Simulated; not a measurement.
The numbers below are computed, except where a source is named.
Np LV, 39 electrons, occupied as [Kr] 4d3.

Code: a radial shooting solver on a logarithmic mesh with Libxc functionals. Model: scalar-relativistic Kohn-Sham, PBE, spin-polarised, spherical densities, finite nucleus; open shells are filled with parallel spins first (spin-orbit coupling, left out, can overturn this in heavy ions); Fermi nuclear charge, rms radius 5.7436 fm.

Energy parts (hartree):
part                       energy
total                 -26544.6487
kinetic                31697.5157
electron-nucleus      -62923.5020
Hartree                 5043.4496
exchange-correlation    -362.1119

Orbitals (lengths in bohr, moments of r in powers of bohr; r(max) is where P^2 peaks):
| orbital | occ. | eigenvalue (hartree) | <r> | <r^2> | r(max) |
|---|---|---|---|---|---|
| 1s up | 1 | -4481.060 | 0.01344 | 0.0002541 | 0.007973 |
| 1s down | 1 | -4481.057 | 0.01344 | 0.0002541 | 0.007973 |
| 2s up | 1 | -928.1996 | 0.05637 | 0.003784 | 0.04751 |
| 2s down | 1 | -928.0253 | 0.05636 | 0.003783 | 0.04750 |
| 2p up | 3 | -787.1975 | 0.05265 | 0.003398 | 0.04070 |
| 2p down | 3 | -787.0474 | 0.05264 | 0.003397 | 0.04069 |
| 3s up | 1 | -311.4034 | 0.1439 | 0.02371 | 0.1338 |
| 3s down | 1 | -311.3147 | 0.1439 | 0.02370 | 0.1338 |
| 3p up | 3 | -272.0333 | 0.1477 | 0.02529 | 0.1365 |
| 3p down | 3 | -271.9335 | 0.1476 | 0.02526 | 0.1365 |
| 3d up | 5 | -239.3734 | 0.1339 | 0.02085 | 0.1113 |
| 3d down | 5 | -239.2235 | 0.1339 | 0.02084 | 0.1114 |
| 4s up | 1 | -144.8425 | 0.2896 | 0.09434 | 0.2850 |
| 4s down | 1 | -144.3891 | 0.2896 | 0.09439 | 0.2850 |
| 4p up | 3 | -130.4198 | 0.3036 | 0.1044 | 0.2997 |
| 4p down | 3 | -129.9748 | 0.3038 | 0.1045 | 0.2996 |
| 4d up | 3 | -117.4422 | 0.3013 | 0.1038 | 0.2941 |
| 4d down | 0 | -116.9964 | 0.3014 | 0.1039 | 0.2941 |

The highest occupied level is 4d up at -3195.8 eV. Summed over all electrons, <r^2> = 1.563 bohr^2, which gives a Langevin (diamagnetic) susceptibility term of -1.24 x 10^-6 cm^3/mol. The electron density at the nucleus is 7.468e+06 e/bohr^3 (large components only).

The run behind this took 0.16 s (wall time) on one thread (processor not recorded).
